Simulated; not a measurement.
Program: an electronic-structure code.

Input file:

```yaml
crystal:
  periodic: [false, false, false]
  atoms:
    - { symbol: Hf, position_ang: [0.00839, 0.067857, -0.002042] }
    - { symbol: F, position_ang: [-0.188546, 0.127367, 1.877946] }
    - { symbol: Cl, position_ang: [2.334943, -0.091171, -0.451528] }
    - { symbol: F, position_ang: [-1.158038, 1.336015, -0.744265] }
    - { symbol: F, position_ang: [-0.770488, -1.655123, -0.337069] }
basis:
  gaussian: { orbitals: def2-SVP }
hamiltonian:
  xc: pbe0
  dispersion: d4
md:
  timestep: 2.0
  n_steps: 25
  ensemble: npt_langevin
  temperature: 200.0
  initial_velocities: maxwell_boltzmann
  seed: 87190
  friction: 0.001
  pressure: 1.0
```

Launched with:

```bash
$ dft run input.yaml --threads 1 --pin off --max-ram 2048MiB --backend cpu --events-out ev --progress --plain --runs-dir out
```

**Question.** Does this input run?

**Answer.** The input was rejected before any iteration.

```
Error: invalid value for `basis.gaussian`: such a run doesn't read md.pressure; remove what it names
```

The PBE0-D4/def2-SVP dynamics run behind this (5 atoms in its input) lasted 0.03 s of wall time on one thread of Arm Neoverse V1. The host was shared with other jobs. The program was a development build.
